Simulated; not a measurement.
Isomers of CH$_{7}$AlGeSi, relaxed with PBE0-D4/def2-TZVP; electronic energies, one conformer each and not always the lowest. Functionals use def2-TZVPP; CBS adds triple-zeta CCSD(T) − MP2 to the MP2 limit of def2-TZVPP and def2-QZVPP.

Outer-core shells of Ge are correlated without core-valence functions. Scalar relativity is left out up to krypton. Spin–orbit coupling is left out.

Problem. Order them by energy at frozen-core CCSD(T)/CBS, lowest first. (Best estimate.)
A. `[SiH3][CH]1[AlH][GeH2]1`
B. `[CH2]1[AlH][GeH2][SiH2]1`
C. `C[SiH]1[AlH][GeH2]1`
D. `[SiH3][GeH]1[CH2][AlH]1`
E. `[GeH3][Al]1[CH2][SiH2]1`

Solution. B (0.0 kcal/mol), C (19.7 kcal/mol), A (22.9 kcal/mol), D (26.9 kcal/mol), E (29.6 kcal/mol).

Problem. How do PBE0-D4, MP2/CBS(def2), B3LYP, B3LYP-D4 place them (kcal/mol, against `[CH2]1[AlH][GeH2][SiH2]1`)? (Estimate.)

Solution. Computed: 
```
                   isomer  PBE0-D4  MP2/CBS(def2)  B3LYP  B3LYP-D4
    `C[SiH]1[AlH][GeH2]1`     17.4           21.3   17.8      19.0
`[GeH3][Al]1[CH2][SiH2]1`     28.6           31.5   26.4      28.4
`[SiH3][CH]1[AlH][GeH2]1`     24.5           21.8   25.5      25.2
`[SiH3][GeH]1[CH2][AlH]1`     28.2           27.2   25.4      26.3
```

B3LYP here is the variant with VWN-RPA as its local correlation; programs differ in this.

Wall-clock times of runs on species here (11 atoms): PBE0-D4/def2-TZVPP single point (5 runs), 3.5 to 6.5 s each; MP2/def2-QZVPP single point (5 runs), 23 to 37 s each; PBE0-D4/def2-TZVP relaxation (5 runs), 21 to 66 s each; PBE0-D4/def2-TZVP vibrational analysis, 3.4 min. They ran on 4 threads of Arm Neoverse V1 or Intel Xeon 6975P-C. The hosts were shared with other jobs. The program was a development build.
